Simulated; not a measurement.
C₁₁H₁₃OTi⁺, that is TiCp2(OMe) with one electron fewer. The state is a triplet with charge 1. Geometry r2SCAN-D4/def2-SVP, that of the neutral doublet; atoms count from 1.

```
atom   x (Å)   y (Å)   z (Å)
 Ti1   0.120  -0.025   0.049
  C2  -2.226   0.445   0.003
  C3  -1.954  -0.433  -1.074
  C4  -1.075   0.227  -1.975
  C5  -0.829   1.529  -1.458
  C6  -1.518   1.657  -0.220
  H7  -2.829   0.212   0.881
  H8  -2.311  -1.460  -1.169
  H9  -0.686  -0.179  -2.910
 H10  -0.205   2.292  -1.921
 H11  -1.529   2.537   0.424
 C12   2.289  -0.450   0.884
 C13   1.959   0.881   1.251
 C14   1.874   1.649   0.056
 C15   2.128   0.790  -1.039
 C16   2.369  -0.517  -0.532
 H17   2.370  -1.295   1.566
 H18   1.814   1.252   2.267
 H19   1.627   2.710  -0.004
 H20   2.112   1.072  -2.093
 H21   2.599  -1.405  -1.124
 O22  -0.311  -1.436   1.127
 C23  -1.245  -2.316   1.636
 H24  -2.256  -2.168   1.200
 H25  -1.339  -2.203   2.734
 H26  -0.950  -3.365   1.441
```

Single mean-field runs in def2-TZVP are fitted with def2-universal-jkfit. At PBE0-D4/def2-TZVP a singlet of charge 1 lies 1.36 eV below the triplet, each at its own geometry.

Q: Estimate the Mulliken populations from the PBE0/def2-TZVP orbitals of the program.

A: 
```
atom  charge (e)  spin (α − β)  d electrons
 Ti1        0.62          1.04         2.58
  C2       -0.12          0.10            –
  C3       -0.12          0.10            –
  C4       -0.12         -0.04            –
  C5       -0.17          0.15            –
  C6       -0.12         -0.04            –
  H7        0.18          0.00            –
  H8        0.18          0.00            –
  H9        0.17          0.00            –
 H10        0.18          0.00            –
 H11        0.18          0.00            –
 C12       -0.10          0.29            –
 C13       -0.10         -0.04            –
 C14       -0.13          0.12            –
 C15       -0.13          0.15            –
 C16       -0.11         -0.05            –
 H17        0.19         -0.01            –
 H18        0.18          0.00            –
 H19        0.18          0.00            –
 H20        0.18          0.00            –
 H21        0.18          0.00            –
 O22       -0.45          0.22            –
 C23       -0.25         -0.01            –
 H24        0.14          0.03            –
 H25        0.17          0.00            –
 H26        0.17          0.00            –
```
Mulliken values depend strongly on the basis.

Q: Where does the spin sit?

A: Summed by element: Ti 1.04, C 0.73, H 0.01, O 0.22, of 2 unpaired in all. Largest on single atoms: Ti1 1.04, C12 0.29, O22 0.22.

Q: And the Mayer bond orders between heavy atoms (over 0.3)?

A: Ti1–C2 0.30 (2.39 Å); Ti1–C3 0.30 (2.39 Å); Ti1–C4 0.30 (2.36 Å); Ti1–C5 0.32 (2.36 Å); Ti1–C6 0.31 (2.36 Å); Ti1–C12 0.31 (2.36 Å); Ti1–C13 0.31 (2.38 Å); Ti1–C16 0.31 (2.37 Å); Ti1–O22 0.97 (1.83 Å); C2–C3 1.17 (1.42 Å); C2–C6 1.30 (1.42 Å); C3–C4 1.30 (1.42 Å); C4–C5 1.20 (1.42 Å); C5–C6 1.20 (1.42 Å); C12–C13 1.21 (1.42 Å); C12–C16 1.22 (1.42 Å); C13–C14 1.32 (1.42 Å); C14–C15 1.13 (1.42 Å); C15–C16 1.31 (1.42 Å); O22–C23 0.95 (1.38 Å).
